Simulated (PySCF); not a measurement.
CH9N2Tl.
Bonds: C1–N2, N2–Tl3, Tl3–N4. Hydrogens: H5, H6, H7 on C1; H8 on N2; H9, H10 on Tl3; H11, H12, H13 on N4.

Theory: PySCF 2.14.0, PBE0-D3(BJ)/def2-SVP geometry optimisation, gas phase, def2 core potentials past Kr.

(1) Give the optimised bond lengths and angles.

Results:

(1) 
| bond | length (Å) | order |
| --- | --- | --- |
| C1–N2 | 1.445 | single |
| N2–Tl3 | 2.203 | single |
| Tl3–N4 | 2.513 | single |
| C1–H5, C1–H6, C1–H7 | 1.108 | single |
| N2–H8 | 1.019 | single |
| Tl3–H9, Tl3–H10 | 1.725 | single |
| N4–H11 | 1.038 | single |
| N4–H12, N4–H13 | 1.018 | single |

Bonds in one row agree within 0.01 Å and their mean is given. Orders are formal, as drawn. A selection of angles:
| angle | degrees |
| --- | --- |
| N2–C1–H5 | 110.2 |
| N2–C1–H6 | 111.8 |
| N2–C1–H7 | 115.8 |
| H5–C1–H6 | 106.2 |
| C1–N2–Tl3 | 120.0 |
| C1–N2–H8 | 109.8 |
| Tl3–N2–H8 | 111.8 |
| N2–Tl3–N4 | 73.7 |
| N2–Tl3–H9 | 111.9 |
| N2–Tl3–H10 | 109.5 |
| N4–Tl3–H9 | 100.2 |
| H9–Tl3–H10 | 137.4 |
| Tl3–N4–H11 | 81.0 |
| Tl3–N4–H12 | 122.6 |
| Tl3–N4–H13 | 120.5 |
| H11–N4–H12 | 110.0 |

Dihedral angles: C1–N2–Tl3–N4 -117° (anticlinal). The mirror-image conformer, all signs reversed, is as good.

Tl3 (thallium bonded to 2 N and 2 H) has angles from 73.7° to 137.4°. N4 (nitrogen bonded to Tl and 3 H) has angles from 81.0° to 122.6°. N2 (nitrogen bonded to C, Tl and H) is pyramidal (angles 120.0°, 111.8° and 109.8°, sum 341.5°, 0.36 Å off the plane of its three neighbours). The 2 N–Tl bonds span 2.203 Å (N2–Tl3, drawn single) to 2.513 Å (Tl3–N4, drawn single), a spread of 0.310 Å.

Point group: C1 (no symmetry element, even within 0.4 Å). PBE0-D3(BJ)/def2-SVP frequencies: not computed here. One conformer, not necessarily the lowest.

Hardware: Intel Xeon Platinum 8488C, one thread, on a shared host. Cost: 83 s, 0.50 GiB resident at most. That covers the optimisation of the geometry.
